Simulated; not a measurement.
Q: These are the eigenvalues of the occupied orbitals of an atom or ion with whole-number occupations (eV). All-electron calculation, scalar-relativistic Kohn-Sham, SCAN, spin-polarised, spherical densities, finite nucleus; meta-GGA in the generalised Kohn-Sham scheme; Fermi nuclear charge, rms radius of each element as measured or else 0.836 A^(1/3) + 0.57 fm. Program: a radial shooting solver on a logarithmic mesh with Libxc functionals.

| orbital | eigenvalue |
|---|---|
| 1s up | -95976.94 |
| 1s down | -95976.90 |
| 2s up | -17439.59 |
| 2s down | -17439.56 |
| 2p up | -14834.10 |
| 2p down | -14834.07 |
| 3s up | -4276.186 |
| 3s down | -4276.158 |
| 3p up | -3533.237 |
| 3p down | -3533.203 |
| 3d up | -2807.288 |
| 3d down | -2807.250 |
| 4s up | -1021.320 |
| 4s down | -1021.281 |
| 4p up | -776.9589 |
| 4p down | -776.9243 |
| 4d up | -503.4588 |
| 4d down | -503.4091 |
| 4f up | -205.4440 |
| 4f down | -205.3697 |
| 5s up | -198.5693 |
| 5s down | -198.5394 |
| 5p down | -128.2817 |
| 5p up | -128.2560 |
| 5d up | -49.3965 |
| 5d down | -49.2271 |
| 6s up | -29.1369 |
| 6s down | -27.4845 |
| 6p up | -15.5300 |
| 6p down | -13.7525 |

Which element is it, and in what charge state? The configuration may be excited. Open shells, if any, are filled with parallel spins first.

A: Z = 85, astatine, charge +1: At+ in [Hg] 6p4. The list shows which subshells hold electrons but not how many an open one holds; the 1s level, -3527.1 hartree, gives Z - s = 84.0 by -(Z - s)^2/2, which with screening and relativity narrows Z to a few neighbours, and the depths of the outer levels then fix element, charge and occupations together.

The calculation behind this needed 0.28 s (wall time) on one thread (processor not recorded).
